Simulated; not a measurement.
# Calibrating r2SCAN-D4/def2-TZVPP on molecular compounds of Cd

The vertical ionisation energy (cation less neutral) in eV of 8 molecular compounds of Cd: x at r2SCAN-D4/def2-TZVPP, y at CCSD(T)/def2-TZVPP. Shapes, held fixed at every level: PBE0-D4/def2-TZVP. Programs: an electronic-structure code.

```
                          molecule  x (eV)  y (eV)
 C2H7CdNO (SMILES C[N](C)[Cd][OH])    7.57    7.75
C4H10Cd (SMILES [CH3][Cd][CH](C)C)    7.88    8.18
                       Cd(NH2)(OH)    9.15    9.32
                         Cd(NH2)Cl    9.41    9.58
                       Cd(CH3)(OH)    9.68       ?
                           Cd(SH)F    9.90    9.93
                           Cd(OH)2   10.03   10.62
        CdBrF (SMILES [F][Cd][Br])   10.92   11.03
```

Problem. Fit y = c + s·x to the known rows and predict y for Cd(CH3)(OH).

Solution. 
1. Means of the 7 rows: x = 9.2657, y = 9.487.
2. Σ(Δx)² = 8.553, Σ(Δx·Δy) = 8.4888, so the slope is 8.4888/8.553 = 0.99249.
3. Intercept: 9.487 − (0.99249) × 9.2657 = 0.291. The largest residual of the fit is 0.37.
4. Cd(CH3)(OH): 0.291 + 0.99249 × 9.68 = 9.90 eV.

CCSD(T)/def2-TZVPP gives 10.01 eV, so the prediction is off by -0.11 eV, within the largest residual. Uncorrected, r2SCAN-D4/def2-TZVPP misses it by -0.33 eV, and the other rows by 0.22 on average. The line removes about 70 % of this miss. Left out in turn, the other rows are missed by 0.17 eV on average, hardly better than no correction. Cations run unrestricted. For atoms past krypton def2 sets carry core potentials with scalar relativity. Relativity is left out for Br. Outer-core shells of Br, Cd are correlated, in sets that cover them unevenly.

Cost: 16 timed runs behind this (inputs of 3 to 15 atoms) needed 0.9 s to 10 min of wall time each (median 4.9 s), on 2 to 4 threads of various AMD EPYC and Arm Neoverse processors (where recorded), plus one NVIDIA H100 GPU for 4 of the runs. Some hosts and some GPUs were shared, and the program was a development build.
